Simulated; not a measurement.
All-electron atom: U III in [Rn] 5f4. Calculated with a radial shooting solver on a logarithmic mesh with Libxc functionals: Dirac Kohn-Sham, BLYP, spin-unpolarised, spherical densities, finite nucleus; open shells are shared between the two j in proportion to 2j + 1; Fermi nuclear charge, rms radius 5.8571 fm.

Normalised radial functions P(r) = r R(r) (large component), r in bohr:

r,5d3/2,6p3/2,5f5/2
0.001782,0.0003,0.0033,0.0000
0.002396,0.0005,0.0056,0.0000
0.003221,0.0009,0.0095,0.0000
0.00433,0.0019,0.0157,0.0000
0.005822,0.0037,0.0255,0.0000
0.007828,0.0075,0.0404,0.0001
0.01052,0.0151,0.0617,0.0002
0.01415,0.0300,0.0898,0.0004
0.01902,0.0580,0.1218,0.0012
0.02558,0.1079,0.1483,0.0032
0.03439,0.1888,0.1512,0.0084
0.04623,0.3026,0.1065,0.0206
0.06216,0.4257,0.0008,0.0476
0.08357,0.4881,-0.1368,0.1003
0.1124,0.3775,-0.2123,0.1880
0.1511,0.0214,-0.1153,0.3026
0.2031,-0.4591,0.1355,0.3976
0.2731,-0.6948,0.2990,0.3870
0.3671,-0.3438,0.1192,0.1945
0.4936,0.4674,-0.2859,-0.1651
0.6636,1.1396,-0.4351,-0.5590
0.8922,1.1921,-0.0535,-0.8102
1.2,0.7620,0.5434,-0.8366
1.613,0.3120,0.8492,-0.6937
2.168,0.0788,0.7199,-0.4849
2.915,0.0111,0.3921,-0.2892
3.919,0.0007,0.1356,-0.1429
5.269,0.0000,0.0266,-0.0528

5d3/2: eigenvalue -112.05 eV, 2 radial nodes at r = 0.153, 0.420 bohr, <r> = 0.870 bohr, 90 % of the charge inside 1.27 bohr. 6p3/2: eigenvalue -31.769 eV, 4 radial nodes at r = 0.0623, 0.175, 0.402, 0.916 bohr, <r> = 1.91 bohr, 90 % of the charge inside 2.77 bohr. 5f5/2: eigenvalue -13.557 eV, 1 radial node at r = 0.436 bohr, <r> = 1.53 bohr, 90 % of the charge inside 2.54 bohr.

The calculation behind this needed 0.27 s of wall time on one thread (processor not recorded).
